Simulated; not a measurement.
Reactions of `C=C([SiH3])OC=S`.

Isolated molecules relaxed with PBE0-D4/def2-TZVP; ΔE leaves out vibrations. CCSD(T)/CBS adds triple-zeta CCSD(T) − MP2 to the extrapolated MP2 energy (def2 sets, frozen cores). This one scheme is used for every species, atoms too. Functionals use def2-TZVPP. Open shells (•) are unrestricted, without spin–orbit coupling. Spin–orbit coupling would lower the free atoms: a little for C, O, S, Si. Each species was taken in one conformer, which may not be the lowest.

| reaction | ωB97M-V (kcal/mol) | HF/CBS(def2) (kcal/mol) | r2SCAN-D4 (kcal/mol) |
| --- | --- | --- | --- |
| `C=C([SiH3])OC=S` + CH₃OH → `C=C([SiH3])OC` + `OC=S` | -5.8 | -4.7 | -6.2 |
| `C=C([SiH3])OC=S` → 3 C• + 6 H• + O• + S• + Si• | 1086.8 | 765.8 | 1089.2 |
| `C=C([SiH3])OC=S` → `C=C1O[Si]1(C)S` | -50.0 | -43.1 | -50.8 |
| `C=C([SiH3])OC=S` + `[OH][AlH2]` → `[OH][AlH][CH]=S` + `C=C(O)[SiH3]` | -6.1 | -5.5 | -3.8 |
| `C=C([SiH3])OC=S` → `C=C[SiH2]C(=O)S` | -20.5 | -20.9 | -21.1 |
| `C=C([SiH3])OC=S` + `[OH][AlH2]` → `[AlH2][O]C=S` + `C=C(O)[SiH3]` | 1.0 | -1.0 | 1.1 |
| `C=C([SiH3])OC=S` → `C=C([SiH3])C(=O)S` | -20.5 | -20.8 | -21.1 |
| `C=C([SiH3])OC=S` + H₂O → `C=C(O)OC=S` + SiH₄ | 8.6 | 5.9 | 6.9 |
| `C=C([SiH3])OC=S` + H–F → `C=C(F)[SiH3]` + `OC=S` | 0.6 | -1.7 | 0.5 |

Problem. Give the CCSD(T)/CBS values in the same order. (An estimate is asked.)

Solution. Computed: -4.7, 1081.3, -49.0, -7.7, -20.5, 1.9, -20.6, 12.2, 3.8 kcal/mol.

Largest T1 diagnostic: 0.018, for `[AlH2][O]C=S`.

Wall times of runs on species here (2 to 13 atoms): PBE0-D4/def2-TZVPP single point (16 runs), 0.15 to 4.9 s each; r2SCAN-D4/def2-TZVPP single point (16 runs), 0.45 to 7.5 s each; PBE0-D4/def2-TZVP relaxation (16 runs), 0.76 to 67 s each; CCSD(T)/def2-TZVPP single point (16 runs), 0.25 s to 6.6 min each. They ran on 2 to 4 threads of various AMD EPYC, Arm Neoverse and Intel Xeon processors (where recorded). Some hosts were shared with other jobs. The program was a development build.
